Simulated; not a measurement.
Polarisabilities and homonuclear dispersion coefficients (atomic units). Calculated with a radial shooting solver on a logarithmic mesh with Libxc functionals: non-relativistic Kohn-Sham, exchange-only LDA, spin-unpolarised, spherical densities, point nucleus. Response by self-consistent Sternheimer equations with the Hartree and adiabatic exchange-only LDA kernel. For heavy and open-shell atoms this level of theory can miss by tens of per cent. "Uncoupled" leaves out the induced potential. Quadrupole and octupole values are given only where no p, d or f shell is open. The Sternheimer factor gamma scales a distant field gradient at the nucleus by 1 - gamma.

species,configuration,alpha1 (bohr^3),"alpha1, uncoupled",alpha2 (bohr^5),alpha3 (bohr^7),C6,C8,Sternheimer gamma,recommended alpha1
Pm3+,[Xe] 4f4,6.791,12.50,-,-,40.61,-,-,-
K,[Ar] 4s1,302.5,416.5,9217,442500,4089,710900,-7.55,289.7 +/- 0.3
At,[Hg] 6p5,45.08,76.16,-,-,576.5,-,-,42 +/- 4
Pm,[Xe] 4f5 6s2,238.7,495.3,-,-,4261,-,-,200 +/- 20
Cr2+,[Ar] 3d4,5.186,6.510,-,-,15.62,-,-,-
Eu+,[Xe] 4f7 6s1,96.13,150.5,-,-,887.1,-,-,-
Ho,[Xe] 4f11 6s2,199.0,397.5,-,-,3214,-,-,165 +/- 10

Recommended values: Schwerdtfeger and Nagle, table of static dipole polarisabilities (2023 update), measured or computed.

Beside tabulated values, note that relativity, absent from the non-relativistic runs, is large for the heavy elements, and spin-unpolarised runs miss the spin-polarisation part of the exchange energy of open shells.

Time and hardware: 7 timed runs behind this took 0.24 to 3.3 s of wall time each (median 0.69 s), on one thread (processor not recorded).
